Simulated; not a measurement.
Consider the ligand exchange at the Si–C bond: `CC(C)(C)C[Si](F)(F)F` + `C[SeH]` → `C[Se][Si](F)(F)F` + `CC(C)(C)C`.

Program: an electronic-structure code. Geometries: PBE0-D4/def2-TZVP. ΔE: electronic, gas phase. CBS: MP2 limit from def2 TZ/QZ plus the TZ coupled-cluster correction, frozen cores. DFT in def2-TZVPP. B3LYP here is the variant with VWN-RPA as its local correlation; programs differ in this. HSE06 is defined as in plane-wave codes. For Se outer-core shells are correlated without core-valence functions, which leaves a few kJ/mol of doubt a bond. Scalar relativity is left out up to krypton. One conformer a species, not always the lowest.

| level | ΔE (kJ/mol) | difference from CCSD(T)/CBS |
| --- | --- | --- |
| revPBE-D4 | -54.9 | -2.2 |
| B97M-V | -50.5 | 2.2 |
| r2SCAN0-D4 | -52.3 | 0.4 |
| HSE06-D4 | -52.6 | 0.1 |
| B3LYP | -54.8 | -2.1 |
| r2SCAN0 | -54.1 | -1.4 |
| BHLYP | -52.9 | -0.2 |
| HF/def2-TZVPP | -55.1 | -2.4 |
| CCSD/def2-TZVPP | -47.5 | 5.2 |
| MP2/CBS(def2) | -58.0 | -5.3 |
| CCSD(T)/CBS | -52.7 | 0 |

Largest T1 diagnostic among the species: 0.011.

Leaving LDA and LC-ωPBE aside and taking each functional with its dispersion term where it has one, the values, not all of them listed here, spread over 8.1 kJ/mol, from revPBE-D4 to CAM-B3LYP-D4. LDA lies +10.8 kJ/mol from PBE without D4. The D4 term adds +4.2 kJ/mol with B3LYP and +3.0 kJ/mol with PBE0; it sums over pairs of atoms, weighted by their polarisabilities, and B3LYP, whose exchange is more repulsive, gets the larger term.

CCSD(T)/CBS has its own doubt, a few kJ/mol and more with outer-core shells, so smaller differences from it don't rank the levels.

Wall times of runs on species here (6 to 20 atoms): revPBE-D4/def2-TZVPP single point (4 runs), 1.3 to 15 s each on 2 to 4 threads, plus one NVIDIA H100 GPU for 2 of the runs; PBE0-D4/def2-TZVP vibrational analysis (2 runs), 43 s to 2.9 min each on 2 to 4 threads. They ran on AMD EPYC 7R13 or Arm Neoverse V2 (where recorded). Some hosts and some GPUs were shared, and the program was a development build.
